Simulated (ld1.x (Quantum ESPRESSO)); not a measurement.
## Logarithmic derivatives: Np (Z = 93), TM

| Property | Result |
| --- | --- |
| Element | Np |
| Generator | ld1.x (Quantum ESPRESSO) 7.5 |
| Type | norm-conserving Troullier–Martins (Kleinman–Bylander form) |
| Functional | PBEsol |
| Relativity | non-relativistic |
| Frozen core | [Xe] 4f14 5d10 6s2 |
| Valence charge | 13 |
| Reference configuration | 5f3 6p6 6d2 7s2 7p0 |
| Partial waves | 7s (bound): rc 3.00 bohr; 6p (bound): rc 2.15 bohr; 5f (bound): rc 1.30 bohr; 6d (bound): rc 2.90 bohr |
| Local potential | the d channel |
| Core correction | Bessel-smoothed model core inside 0.75 bohr |

The phase is arctan(r·u′/u) with u = r·R(r), unwrapped; energies in Ry, scanned from -4 to 5 Ry. A pole is an energy at which the radial function vanishes at the test radius. The pseudo phase is shifted by a multiple of π to meet the all-electron one at the reference energy, and phase errors are pseudo minus all-electron; the curves can meet again beyond the range given. Levels narrower than the energy grid can be missing from the lists of poles.

```json
{"channel": "s", "radius (bohr)": "3.23", "reference energy (Ry)": "-0.27", "poles, all-electron": "-2.84, 2.42", "poles, pseudo": "-1.19, 2.05", "unbroken range about the reference energy with phases within 0.05 rad": "-1.0 to 2.2", "phase error 1 Ry above the reference energy (rad)": "+0.014"}
{"channel": "p", "radius (bohr)": "3.23", "reference energy (Ry)": "-1.83", "poles, all-electron": "-1.68, 3.38", "poles, pseudo": "-1.68, 2.21", "unbroken range about the reference energy with phases within 0.05 rad": "below -0.1", "phase error 1 Ry above the reference energy (rad)": "-0.007"}
{"channel": "d", "radius (bohr)": "3.23", "reference energy (Ry)": "-0.35", "poles, all-electron": "0.26", "poles, pseudo": "0.25, 4.83", "unbroken range about the reference energy with phases within 0.05 rad": "below 1.7", "phase error 1 Ry above the reference energy (rad)": "-0.005"}
{"channel": "f", "radius (bohr)": "3.23", "reference energy (Ry)": "-1.12", "poles, all-electron": "-1.09, 2.85", "poles, pseudo": "-1.09, 3.29", "unbroken range about the reference energy with phases within 0.05 rad": "below 0.6", "phase error 1 Ry above the reference energy (rad)": "+0.005"}
```

Note: ghost state, extra bound levels that the all-electron valence spectrum of the same l lacks: s at -16.7 eV. A true bound ghost makes a file unfit for plane-wave use.

Phases in the d channel:

```json
{"E (Ry)": "-4.00", "all-electron": "1.408", "pseudo": "1.408"}
{"E (Ry)": "-3.76", "all-electron": "1.402", "pseudo": "1.402"}
{"E (Ry)": "-3.52", "all-electron": "1.396", "pseudo": "1.395"}
{"E (Ry)": "-3.28", "all-electron": "1.388", "pseudo": "1.388"}
{"E (Ry)": "-3.04", "all-electron": "1.380", "pseudo": "1.379"}
{"E (Ry)": "-2.80", "all-electron": "1.370", "pseudo": "1.369"}
{"E (Ry)": "-2.56", "all-electron": "1.358", "pseudo": "1.358"}
{"E (Ry)": "-2.32", "all-electron": "1.344", "pseudo": "1.343"}
{"E (Ry)": "-2.08", "all-electron": "1.326", "pseudo": "1.325"}
{"E (Ry)": "-1.84", "all-electron": "1.303", "pseudo": "1.302"}
{"E (Ry)": "-1.60", "all-electron": "1.271", "pseudo": "1.271"}
{"E (Ry)": "-1.36", "all-electron": "1.225", "pseudo": "1.224"}
{"E (Ry)": "-1.12", "all-electron": "1.148", "pseudo": "1.147"}
{"E (Ry)": "-0.88", "all-electron": "0.992", "pseudo": "0.990"}
{"E (Ry)": "-0.64", "all-electron": "0.532", "pseudo": "0.529"}
{"E (Ry)": "-0.40", "all-electron": "-0.713", "pseudo": "-0.713"}
{"E (Ry)": "-0.16", "all-electron": "-1.306", "pseudo": "-1.307"}
{"E (Ry)": "0.08", "all-electron": "-1.496", "pseudo": "-1.498"}
{"E (Ry)": "0.32", "all-electron": "-1.591", "pseudo": "-1.594"}
{"E (Ry)": "0.56", "all-electron": "-1.654", "pseudo": "-1.658"}
{"E (Ry)": "0.80", "all-electron": "-1.706", "pseudo": "-1.712"}
{"E (Ry)": "1.04", "all-electron": "-1.755", "pseudo": "-1.765"}
{"E (Ry)": "1.28", "all-electron": "-1.811", "pseudo": "-1.827"}
{"E (Ry)": "1.52", "all-electron": "-1.881", "pseudo": "-1.909"}
{"E (Ry)": "1.76", "all-electron": "-1.983", "pseudo": "-2.039"}
{"E (Ry)": "2.00", "all-electron": "-2.156", "pseudo": "-2.283"}
{"E (Ry)": "2.24", "all-electron": "-2.500", "pseudo": "-2.825"}
{"E (Ry)": "2.48", "all-electron": "-3.179", "pseudo": "-3.645"}
{"E (Ry)": "2.72", "all-electron": "-3.860", "pseudo": "-4.130"}
{"E (Ry)": "2.96", "all-electron": "-4.204", "pseudo": "-4.349"}
{"E (Ry)": "3.20", "all-electron": "-4.374", "pseudo": "-4.465"}
{"E (Ry)": "3.44", "all-electron": "-4.471", "pseudo": "-4.537"}
{"E (Ry)": "3.68", "all-electron": "-4.534", "pseudo": "-4.586"}
{"E (Ry)": "3.92", "all-electron": "-4.579", "pseudo": "-4.623"}
{"E (Ry)": "4.16", "all-electron": "-4.612", "pseudo": "-4.652"}
{"E (Ry)": "4.40", "all-electron": "-4.639", "pseudo": "-4.676"}
{"E (Ry)": "4.64", "all-electron": "-4.662", "pseudo": "-4.697"}
{"E (Ry)": "4.88", "all-electron": "-4.681", "pseudo": "-4.716"}
```

The phases are scanned on a grid, which can step over a narrow ghost, so a range of agreement may be shorter than given.

Cost: the run behind this took 5.9 s (wall time) on one thread (processor not recorded).
